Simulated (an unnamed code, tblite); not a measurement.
Cost and result up the ladder for ZrCp2(SeMe)2 (C₁₂H₁₆Se₂Zr) (31 atoms). The state is a singlet with charge 0. Geometry: PBE-D4/def2-SVP.

Cartesian coordinates in Å:
```
Zr 0.2226 0.4310 -0.1502
C 0.0609 2.9529 -0.3140
C 0.4286 2.4499 -1.5979
C 1.7405 1.8943 -1.4923
C 2.1759 2.0417 -0.1423
C 1.1342 2.6940 0.5869
H -0.8789 3.4620 -0.0675
H -0.1838 2.5034 -2.5066
H 2.3212 1.4519 -2.3103
H 3.1409 1.7165 0.2648
H 1.1529 2.9456 1.6538
C -0.5676 -1.9590 -0.4229
C 0.8437 -1.9819 -0.6271
C 1.1309 -1.2268 -1.7980
C -0.1112 -0.7565 -2.3368
C -1.1576 -1.2162 -1.4919
H -1.1068 -2.4448 0.3984
H 1.5853 -2.4783 0.0086
H 2.1276 -1.0657 -2.2261
H -0.2368 -0.1602 -3.2489
H -2.2264 -1.0206 -1.6342
Se 1.4735 -0.1255 2.1061
C 0.7062 -1.8103 2.7946
H -0.3879 -1.7088 2.9182
H 1.1642 -1.9999 3.7836
H 0.9308 -2.6650 2.1283
Se -2.1763 1.1125 0.7269
C -3.1725 -0.5349 1.1776
H -3.3888 -1.1392 0.2760
H -4.1305 -0.2178 1.6307
H -2.6148 -1.1442 1.9127
```

The unnamed code on 2 threads of AMD EPYC 7R13 on a shared host and a share (18 GiB) of an NVIDIA H100 80GB HBM3; xTB runs through tblite. Times are rough, summed over both states, and most runs start from the orbitals of an earlier one. PBE0-D4/def2-TZVP serves as the yardstick here, not as an exact answer. Differences are given only for rows in sets of like size (and for xTB, whose basis is part of the method), since another set adds its own error. The other state is a triplet at its own geometry.

In the def2 sets Zr takes a core potential, while STO-3G treats all electrons; there is no spin–orbit coupling. The xTB rows come from tblite. LC-ωPBE has ω = 0.4 bohr⁻¹. Single mean-field runs in def2-TZVP are fitted with def2-universal-jkfit.

xTB has no spin-polarisation term.

| level | functions | wall time |
| --- | --- | --- |
| GFN2-xTB | 91 | – |
| GFN1-xTB | 107 | – |
| HF/STO-3G | 139 | 37 s |
| PBE0-D4/def2-TZVP (with forces) | 604 | 40 s |
| revPBE-D4/def2-TZVP | 604 | 42 s |
| r2SCAN-D4/def2-TZVP | 604 | 48 s |
| PBE-D4/def2-TZVP | 604 | 49 s |
| r2SCANh-D4/def2-TZVP (with forces) | 604 | 53 s |
| LC-ωPBE/def2-TZVP | 604 | 57 s |

Estimate what each level gives for the triplet − singlet (eV).


```json
{"level": "GFN2-xTB", "triplet − singlet (eV)": "2.09", "difference from PBE0-D4/def2-TZVP (eV)": "0.36"}
{"level": "GFN1-xTB", "triplet − singlet (eV)": "1.33", "difference from PBE0-D4/def2-TZVP (eV)": "-0.39"}
{"level": "HF/STO-3G", "triplet − singlet (eV)": "2.10", "difference from PBE0-D4/def2-TZVP (eV)": "–"}
{"level": "PBE0-D4/def2-TZVP (with forces)", "triplet − singlet (eV)": "1.72", "difference from PBE0-D4/def2-TZVP (eV)": "0.00"}
{"level": "revPBE-D4/def2-TZVP", "triplet − singlet (eV)": "1.69", "difference from PBE0-D4/def2-TZVP (eV)": "-0.03"}
{"level": "r2SCAN-D4/def2-TZVP", "triplet − singlet (eV)": "1.75", "difference from PBE0-D4/def2-TZVP (eV)": "0.03"}
{"level": "PBE-D4/def2-TZVP", "triplet − singlet (eV)": "1.69", "difference from PBE0-D4/def2-TZVP (eV)": "-0.04"}
{"level": "r2SCANh-D4/def2-TZVP (with forces)", "triplet − singlet (eV)": "1.74", "difference from PBE0-D4/def2-TZVP (eV)": "0.02"}
{"level": "LC-ωPBE/def2-TZVP", "triplet − singlet (eV)": "1.75", "difference from PBE0-D4/def2-TZVP (eV)": "0.02"}
```
